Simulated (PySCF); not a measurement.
From one molecule to another.

First species: C6H8O.
SMILES: `OCC1C=CC=C1`

Second species: C6H8O.
Z-matrix (Å and degrees, PBE0-D3(BJ)/def2-SVP geometry), rows numbered from 1:
```
O 
C   1  1.3814
C   2  1.5108  1  121.36
C   3  1.4845  2  115.21  1   157.29
C   4  1.3405  3  111.69  2    62.04
C   5  1.5082  4  112.30  3     3.32
C   2  1.4944  1  120.72  3   -72.79
H   1  0.9626  2  108.84  3    46.18
H   2  1.0956  1  110.65  3   142.35
H   3  1.0950  2  118.26  7   112.96
H   4  1.0923  3  123.20  2  -115.64
H   5  1.0926  4  124.90  3  -176.49
H   6  1.1052  5  111.29  4   115.31
H   6  1.1044  5  112.17  4  -125.88
H   7  1.0950  2  116.61  3  -111.10
```

Levels: B3LYP/def2-SVPD for HOMO energy, LUMO energy, HOMO–LUMO gap and static isotropic polarisability; TDDFT B3LYP/def2-SVPD for lowest singlet excitation; TDA B3LYP/def2-SVPD for lowest triplet excitation (Tamm–Dancoff); ΔSCF B3LYP/def2-SVPD for vertical ionisation energy. Geometries: PBE0-D3(BJ)/def2-SVP. All species are isolated and taken at one optimised geometry, non-relativistic unless stated; the electronic structure was computed with PySCF and density fitting.

The conformers computed, where there is a choice (atom-mapped SMILES and torsion angles):
- `[OH:1][CH2:2][CH:3]1[CH:4]=[CH:5][CH:6]=[CH:7]1`: O1–C2–C3–C4 55°, H–O1–C2–C3 42°

The conformers of `O[C@@H]1[C@H]2C=CC[C@@H]12` aren't listed.

| property | column X | column Y |
| --- | --- | --- |
| HOMO energy | -6.39 eV | -6.26 eV |
| LUMO energy | -1.17 eV | -0.02 eV |
| HOMO–LUMO gap | 5.22 eV | 6.24 eV |
| lowest singlet excitation | 4.78 eV | 5.63 eV |
| lowest triplet excitation (Tamm–Dancoff) | 3.00 eV | 4.02 eV |
| static isotropic polarisability | 72.8 au | 70.6 au |
| vertical ionisation energy | 8.58 eV | 8.38 eV |

(1) Which column belongs to which species?

(2) How does each property change from the first species to the second?

## Answers

(1) Column X is the first species and column Y the second. The first has 15 atoms and 52 electrons, the second 15 and 52.

(2) HOMO energy +0.13 eV; LUMO energy +1.15 eV; HOMO–LUMO gap +1.02 eV; lowest singlet excitation +0.85 eV; lowest triplet excitation (Tamm–Dancoff) +1.02 eV; static isotropic polarisability -2.2 au; vertical ionisation energy -0.20 eV.

On the first: The vertical singlet–triplet gap S1 − T1 is 1.78 eV (TDDFT singlet less Tamm–Dancoff triplet; S1: HOMO→LUMO, weight 0.97; T1: HOMO→LUMO, weight 0.96). S1 lies 0.44 eV below the HOMO–LUMO gap; its leading configuration is HOMO→LUMO, weight 0.97.

On the second: The 10 singlets span 5.63 to 7.42 eV, and their oscillator strengths add up to 0.17. The ΔSCF ionisation energy exceeds −ε(HOMO) by 2.12 eV with B3LYP.

Of two timed runs behind this (TDDFT B3LYP/def2-SVPD; inputs of 15 atoms), the shorter needed 59 s of wall time and the longer 60 s, on one thread (processor not recorded).
